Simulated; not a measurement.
Species: Be. Configuration: [He] 2s2.

Calculated with a radial shooting solver on a logarithmic mesh with Libxc functionals: non-relativistic Kohn-Sham, exchange-only B88, spin-polarised, spherical densities, point nucleus.

Energy parts (Ry):
| part | energy |
|---|---|
| total | -29.13273 |
| kinetic | 29.13273 |
| electron-nucleus | -67.25584 |
| Hartree | 14.29372 |
| exchange | -5.30333 |

Orbitals (lengths in bohr, moments of r in powers of bohr; <r^-3> diverges for s and p1/2; r(max) is where P^2 peaks; r(90%) holds 90 % of the orbital's charge):
orbital  occ.  eigenvalue (Ry)  <r^-3>  r(90%)  r(max)
1s          2         -7.76831       -   0.759  0.2659
2s          2         -0.36283       -    4.23   2.033

The highest occupied level is 2s at -4.937 eV. The electron density at the nucleus is 35.91 e/bohr^3. Virial ratio -V/T = 2.00000.

Run time: the run behind this needed 0.13 s on one thread (processor not recorded).
